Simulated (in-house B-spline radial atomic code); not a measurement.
Ionisation energies with and without relativity, with size and susceptibility from the Dirac run. Dirac energy differences include first-order Breit, QED and recoil terms. NIST's values go from ground level to ground level; the uncertainty of those that are theory runs from under 0.1 % in few-electron ions to several per cent in heavy many-electron ones. Computed with a radial B-spline atomic code at the basis-set limit: non-relativistic Hartree-Fock and Dirac-Hartree-Fock, averages of the configuration (point nuclei without relativity, finite nuclei with it).

For ions that NIST doesn't list, the configuration is carried over from the isoelectronic series.

```json
{"ion": "Mg2+", "configuration": "[He] 2s2 2p6", "configuration after": "[He] 2s2 2p5", "ionisation non-relativistic (eV)": "78.65", "ionisation Dirac Breit and QED (eV)": "78.61", "tabulated value (eV)": "80.1436", "tabulated kind": "measured", "radius at density 0.001 (bohr)": "2.174", "diamagnetic susceptibility (10⁻⁶ cm³/mol)": "-3.7304"}
{"ion": "P2+", "configuration": "[Ne] 3s2 3p1", "configuration after": "[Ne] 3s2", "ionisation non-relativistic (eV)": "29.43", "ionisation Dirac Breit and QED (eV)": "29.42", "tabulated value (eV)": "30.20264", "tabulated kind": "measured", "radius at density 0.001 (bohr)": "3.478", "diamagnetic susceptibility (10⁻⁶ cm³/mol)": "-11.138"}
{"ion": "Rb2+", "configuration": "[Ar] 3d10 4s2 4p5", "configuration after": "[Ar] 3d10 4s2 4p4", "ionisation non-relativistic (eV)": "?", "ionisation Dirac Breit and QED (eV)": "?", "tabulated value (eV)": "?", "tabulated kind": "semi-empirical", "radius at density 0.001 (bohr)": "?", "diamagnetic susceptibility (10⁻⁶ cm³/mol)": "?"}
{"ion": "Sn2+", "configuration": "[Kr] 4d10 5s2", "configuration after": "[Kr] 4d10 5s1", "ionisation non-relativistic (eV)": "27.44", "ionisation Dirac Breit and QED (eV)": "28.52", "tabulated value (eV)": "30.506", "tabulated kind": "measured", "radius at density 0.001 (bohr)": "3.751", "diamagnetic susceptibility (10⁻⁶ cm³/mol)": "-27.59"}
{"ion": "Sm2+", "configuration": "[Xe] 4f6", "configuration after": "[Xe] 4f5", "ionisation non-relativistic (eV)": "?", "ionisation Dirac Breit and QED (eV)": "?", "tabulated value (eV)": "?", "tabulated kind": "semi-empirical", "radius at density 0.001 (bohr)": "?", "diamagnetic susceptibility (10⁻⁶ cm³/mol)": "?"}
{"ion": "Re2+", "configuration": "[Xe] 4f14 5d5", "configuration after": "[Xe] 4f14 5d4", "ionisation non-relativistic (eV)": "26.57", "ionisation Dirac Breit and QED (eV)": "25.59", "tabulated value (eV)": "27", "tabulated kind": "tabulated theory", "radius at density 0.001 (bohr)": "3.682", "diamagnetic susceptibility (10⁻⁶ cm³/mol)": "-33.298"}
{"ion": "At2+", "configuration": "[Xe] 4f14 5d10 6s2 6p3", "configuration after": "[Xe] 4f14 5d10 6s2 6p2", "ionisation non-relativistic (eV)": "26.46", "ionisation Dirac Breit and QED (eV)": "27.08", "tabulated value (eV)": "26.58", "tabulated kind": "semi-empirical", "radius at density 0.001 (bohr)": "4.059", "diamagnetic susceptibility (10⁻⁶ cm³/mol)": "-43.429"}
{"ion": "Ac2+", "configuration": "[Rn] 7s1", "configuration after": "[Xe] 4f14 5d10 6s2 6p6", "ionisation non-relativistic (eV)": "15.12", "ionisation Dirac Breit and QED (eV)": "16.60", "tabulated value (eV)": "17.436", "tabulated kind": "semi-empirical", "radius at density 0.001 (bohr)": "4.602", "diamagnetic susceptibility (10⁻⁶ cm³/mol)": "-54.848"}
{"ion": "Th2+", "configuration": "[Rn] 5f1 6d1", "configuration after": "[Rn] 5f1", "ionisation non-relativistic (eV)": "17.78", "ionisation Dirac Breit and QED (eV)": "16.61", "tabulated value (eV)": "18.32", "tabulated kind": "semi-empirical", "radius at density 0.001 (bohr)": "4.167", "diamagnetic susceptibility (10⁻⁶ cm³/mol)": "-50.204"}
{"ion": "Pa2+", "configuration": "[Rn] 5f2 6d1", "configuration after": "[Rn] 5f2", "ionisation non-relativistic (eV)": "18.06", "ionisation Dirac Breit and QED (eV)": "16.92", "tabulated value (eV)": "18.6", "tabulated kind": "semi-empirical", "radius at density 0.001 (bohr)": "4.122", "diamagnetic susceptibility (10⁻⁶ cm³/mol)": "-49.77"}
{"ion": "Pu2+", "configuration": "[Rn] 5f6", "configuration after": "[Rn] 5f5", "ionisation non-relativistic (eV)": "24.71", "ionisation Dirac Breit and QED (eV)": "18.26", "tabulated value (eV)": "21.1", "tabulated kind": "semi-empirical", "radius at density 0.001 (bohr)": "3.731", "diamagnetic susceptibility (10⁻⁶ cm³/mol)": "-44.876"}
{"ion": "Md2+", "configuration": "[Rn] 5f13", "configuration after": "[Rn] 5f12", "ionisation non-relativistic (eV)": "33.41", "ionisation Dirac Breit and QED (eV)": "24.12", "tabulated value (eV)": "24.3", "tabulated kind": "semi-empirical", "radius at density 0.001 (bohr)": "3.444", "diamagnetic susceptibility (10⁻⁶ cm³/mol)": "-40.687"}
{"ion": "No2+", "configuration": "[Rn] 5f14", "configuration after": "[Rn] 5f13", "ionisation non-relativistic (eV)": "?", "ionisation Dirac Breit and QED (eV)": "?", "tabulated value (eV)": "?", "tabulated kind": "semi-empirical", "radius at density 0.001 (bohr)": "?", "diamagnetic susceptibility (10⁻⁶ cm³/mol)": "?"}
{"ion": "Rg2+", "configuration": "[Rn] 5f14 6d7 7s2", "configuration after": "[Rn] 5f14 6d6 7s2", "ionisation non-relativistic (eV)": "38.44", "ionisation Dirac Breit and QED (eV)": "33.27", "tabulated value (eV)": "-", "tabulated kind": "-", "radius at density 0.001 (bohr)": "3.905", "diamagnetic susceptibility (10⁻⁶ cm³/mol)": "-50.187"}
```

**Question.** Fill in the row of Rb2+.

**Answer.** ionisation non-relativistic (eV): 39.04; ionisation Dirac Breit and QED (eV): 39.10; tabulated value (eV): 39.247; radius at density 0.001 (bohr): 3.411; diamagnetic susceptibility (10⁻⁶ cm³/mol): -20.752.

**Question.** Fill in the row of Sm2+.

**Answer.** ionisation non-relativistic (eV): 23.34; ionisation Dirac Breit and QED (eV): 19.68; tabulated value (eV): 23.55; radius at density 0.001 (bohr): 3.498; diamagnetic susceptibility (10⁻⁶ cm³/mol): -31.972.

**Question.** Fill in the row of No2+.

**Answer.** ionisation non-relativistic (eV): 34.58; ionisation Dirac Breit and QED (eV): 24.85; tabulated value (eV): 25.8; radius at density 0.001 (bohr): 3.411; diamagnetic susceptibility (10⁻⁶ cm³/mol): -40.132.

Timing: 56 timed runs behind this took 0.02 to 2.6 s of wall time each (median 0.49 s), on one thread (processor not recorded).
